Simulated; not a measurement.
Input (CCSD(T)/STO-3G):

Input:
```yaml
crystal:
  periodic: [false, false, false]
  atoms:
    - {symbol: C, position_ang: [-2.74580780, -0.62410298, -0.44621749]}
    - {symbol: C, position_ang: [-1.55166197, 0.03437688, 0.23800831]}
    - {symbol: C, position_ang: [-0.26182061, -0.15429577, -0.56306513]}
    - {symbol: C, position_ang: [0.94821232, 0.55620123, -0.03081922]}
    - {symbol: C, position_ang: [2.23192946, 0.40746550, -0.79009125]}
    - {symbol: O, position_ang: [1.18481100, -0.07677074, 1.44513193]}
    - {symbol: H, position_ang: [-2.59357375, -1.69865528, -0.56488593]}
    - {symbol: H, position_ang: [-3.65238228, -0.48011831, 0.14003765]}
    - {symbol: H, position_ang: [-2.91727063, -0.19775165, -1.43616559]}
    - {symbol: H, position_ang: [-1.43427877, -0.37742555, 1.24397570]}
    - {symbol: H, position_ang: [-1.73841208, 1.10447227, 0.36397448]}
    - {symbol: H, position_ang: [-0.39636295, 0.24950048, -1.57309016]}
    - {symbol: H, position_ang: [-0.03163180, -1.21647740, -0.71089481]}
    - {symbol: H, position_ang: [0.73556068, 1.57943068, 0.27182404]}
    - {symbol: H, position_ang: [3.07496941, 0.87801718, -0.28195470]}
    - {symbol: H, position_ang: [2.10963562, 0.92442185, -1.74477500]}
    - {symbol: H, position_ang: [2.46178126, -0.63663556, -1.00583354]}
    - {symbol: H, position_ang: [2.01600122, 0.21864012, 1.85870004]}
    - {symbol: H, position_ang: [1.16236780, -1.05112203, 1.43114127]}
basis:
  gaussian:
    orbitals: STO-3G
total_charge: 1
magnetization: {spin_polarized: false}
correlation: {method: ccsd_t, electrons: outside_noble_gas}
```

Output:

```
Functional definition: HF
integrals: 0.01 GiB planned
614 factors; integrals over basis functions are off by at most 3.8e-5 eV
0.11 GiB of device memory are held for the factors and their scratch space
mean field: 0.15 GiB planned
mean field evaluation 1: about -7298.2163 eV, gradient 1.9e1 eV
mean field evaluation 2: about -7298.6219 eV, gradient 1.8e1 eV
mean field evaluation 4: about -7299.9315 eV, gradient 1.6e0 eV
mean field evaluation 8: about -7299.9413 eV, gradient 2.2e-2 eV
mean field evaluation 16: about -7299.5487 eV, gradient 2.5e-1 eV
mean field -7299.94129700 eV, -268.2678945870 hartree, gradient 7.2e-7 eV, S^2 0.000000; 0 other end points of the search recorded, 0 dependent functions left out
6 core orbitals not correlated
reference -7299.94129700 eV, -268.2678945870 hartree; 19, 19 occupied and 18, 18 virtual orbitals, 614 factors
second order -8.26391305 eV of doubles, -0.00000000 eV of singles
coupled cluster: 0.14 GiB planned
cycle   1  -9.99342401 eV  change    -1.7e0 eV  update   9.3e-2
cycle   2  -10.77417931 eV  change   -7.8e-1 eV  update   3.4e-2
cycle   3  -10.82998711 eV  change   -5.6e-2 eV  update   6.7e-3
cycle   4  -10.83688744 eV  change   -6.9e-3 eV  update   2.2e-3
cycle   5  -10.83632938 eV  change    5.6e-4 eV  update   6.3e-4
cycle   6  -10.83605090 eV  change    2.8e-4 eV  update   2.0e-4
cycle   7  -10.83592952 eV  change    1.2e-4 eV  update   8.3e-5
cycle   8  -10.83592288 eV  change    6.6e-6 eV  update   2.3e-5
perturbative correction -0.09300688 eV, -0.0034179398 hartree
Total energy: -7310.87022677 eV, -268.6695253478 hartree
```
